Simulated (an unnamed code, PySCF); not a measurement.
C2H8FNSi2, SMILES F[C@H]1C[SiH2][Si@@H]1N.

Geometry optimised at r2SCAN-D4/def2-SVP. The structure was generated by enumeration; whether it is a known compound was not checked. One conformer was computed; it need not be the lowest.

Vertical ionisation energy (IE) and electron affinity (EA) in eV. Rows of orbital energies are one-electron estimates. Where ΔSCF, EOM or ADC give a negative EA the extra electron is unbound and the value depends on the basis.

| level | IE | EA |
|---|---|---|
| −ε(HOMO), −ε(LUMO), r2SCAN/def2-TZVP (PySCF) | 5.89 | 0.77 |
| −ε(HOMO), −ε(LUMO), PBE/def2-TZVP (PySCF) | 5.63 | 1.06 |
| ΔSCF, ωB97X-V/def2-SVPD (unnamed code), final states of multiplicity 2 and 2 | 9.03 | -1.48 |
| ΔSCF, PBE/def2-SVPD (unnamed code), final states of multiplicity 2 and 2 | 8.41 | -0.90 |

### Question
What vertical singlet–triplet gap does ΔSCF give with ωB97X-V/def2-SVPD (unnamed code) and with PBE/def2-SVPD (unnamed code)? (Estimate from the structure and the level; the computed values follow.)

### Answer
5.39 and 4.48 eV (triplet above singlet where positive).
